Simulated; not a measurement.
Results of a calculation; reference values are marked as such.
La37+, 20 electrons, occupied as [Ar] 3d2 (the NIST ground configuration).

Code: a radial shooting solver on a logarithmic mesh with Libxc functionals. Model: Dirac Kohn-Sham, PBE, spin-unpolarised, spherical densities, point nucleus; open shells are shared between the two j in proportion to 2j + 1.

Energy parts (hartree):
total: -7435.1528
kinetic: 8024.1227
electron-nucleus: -16559.6883
Hartree: 1237.4407
exchange-correlation: -137.0279

Orbitals (lengths in bohr, moments of r in powers of bohr; r(90%) holds 90 % of the orbital's charge):
orbital  occ.  eigenvalue (hartree)      <r^4>  r(90%)      <r^2>  small-component weight
1s1/2       2             -1495.119  1.917e-06  0.0452  0.0008536                4.44e-02
2s1/2       2             -296.7837  0.0003040   0.164    0.01332                9.77e-03
2p1/2       2             -284.5350  0.0001909   0.146   0.009771                9.76e-03
2p3/2       4             -269.1353  0.0002346   0.154    0.01098                9.22e-03
3s1/2       2             -108.4230   0.009465   0.386    0.08014                3.47e-03
3p1/2       2             -103.7033   0.008355   0.376    0.07378                3.42e-03
3p3/2       4             -100.0910   0.009577   0.389    0.07926                3.28e-03
3d3/2     0.8             -92.80484   0.006210   0.351    0.06068                3.14e-03
3d5/2     1.2             -91.96544   0.006476   0.355    0.06214                3.10e-03

The highest occupied level is 3d5/2 at -2502.5 eV. The density falls to 0.001 e/bohr^3 at r = 0.79 bohr.

Timing: the run behind this took 0.1 s (wall time) on one thread (processor not recorded).
